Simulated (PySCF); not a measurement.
Geometry (Å), atoms numbered from 1 in this order:
```xyz
19

C    -1.649    2.237   -0.645
C    -0.712    1.336   -0.872
C     0.090    0.643    0.201
O     1.432    0.633   -0.130
Si    2.381   -0.559   -0.705
C     2.772   -1.871    0.573
N     3.017   -2.649    1.377
C    -0.457   -0.779    0.320
C    -1.775   -0.927    1.011
O     0.172   -1.695   -0.142
H    -1.912    2.550    0.352
H    -2.188    2.704   -1.451
H    -0.439    1.040   -1.875
H    -0.033    1.161    1.162
H     3.584    0.264   -0.816
H     1.983   -1.198   -1.953
H    -2.180   -1.921    0.837
H    -1.623   -0.793    2.081
H    -2.472   -0.166    0.668
```

One averaged value for each set of equivalent atoms, a single conformation, non-relativistic Hamiltonian, no solvent. Shieldings: GIAO PBE0/pcSseg-1; geometry from GFN2-xTB; PySCF 2.14.0 with density-fitted response routines.

References, each an isolated molecule treated in the same way: TMS for ¹³C (σ = 186.93 ppm) and ¹H (σ = 31.72 ppm) and ²⁹Si (σ = 349.16 ppm); ¹⁷O (σ = 336.08 ppm) vs H2O; ¹⁵N (σ = 267.73 ppm) vs NH3.

| atoms | nucleus | count | δ (ppm) |
| --- | --- | --- | --- |
| H16 | ¹H | 1 | ? |
| C8 | ¹³C | 1 | 216.2 |
| C3 | ¹³C | 1 | ? |
| C6 | ¹³C | 1 | 127.1 |
| O10 | ¹⁷O | 1 | 612.3 |
| N7 | ¹⁵N | 1 | 352.6 |
| H11 | ¹H | 1 | ? |
| H12 | ¹H | 1 | ? |
| C9 | ¹³C | 1 | 25.6 |
| C1 | ¹³C | 1 | 127.5 |
| C2 | ¹³C | 1 | 147.2 |
| H17/H18/H19 | ¹H | 3 | 2.43 |
| O4 | ¹⁷O | 1 | 39.5 |
| Si5 | ²⁹Si | 1 | -66.1 |
| H13 | ¹H | 1 | ? |
| H15 | ¹H | 1 | 4.84 |
| H14 | ¹H | 1 | 4.95 |

Q: Complete the table.

A: 
- C3: 84.2 ppm, sp3 CH bonded to O, α to a carbonyl; pulled downfield by the heteroatom
- H11: 5.82 ppm, hydrogen on a terminal =CH2 carbon; attached to an sp2 carbon and in the plane of the double bond
- H13: 5.80 ppm, hydrogen on an alkene CH; a vinylic proton, deshielded by the sp2 carbon and the C=C anisotropy
- H12: 5.72 ppm, hydrogen on a terminal =CH2 carbon; a vinylic proton, deshielded by the sp2 carbon and the C=C anisotropy
- H16: 5.42 ppm, hydrogen on a silicon bonded to C, O

Shifts are as computed. Against solution values, carbons near 30 ppm lie about +3 ppm off and those near 130 ppm about +5 ppm. Of 1211 compounds with measured shifts, 218 miss one by over three times the rms of a fit or turn the order of signals round; such compounds aren't used in these exercises. Unscaled 17O shifts of doubly bonded oxygen tend to come out too high, by tens of ppm or more. Experimental scales use liquid or dissolved standards, which lie at an offset from isolated NH3 (liquid NH3: subtract about 20 ppm) and H2O (liquid H2O: subtract about 36 ppm). Unscaled 15N shifts of sp2 nitrogen come out 20 to 40 ppm too high even then.

The PBE0/pcSseg-1 NMR shielding run behind this (19 atoms in its input) took 1.8 min on one thread of Arm Neoverse N1, with a peak memory of 1 GiB. The host was shared, so the time is rough.
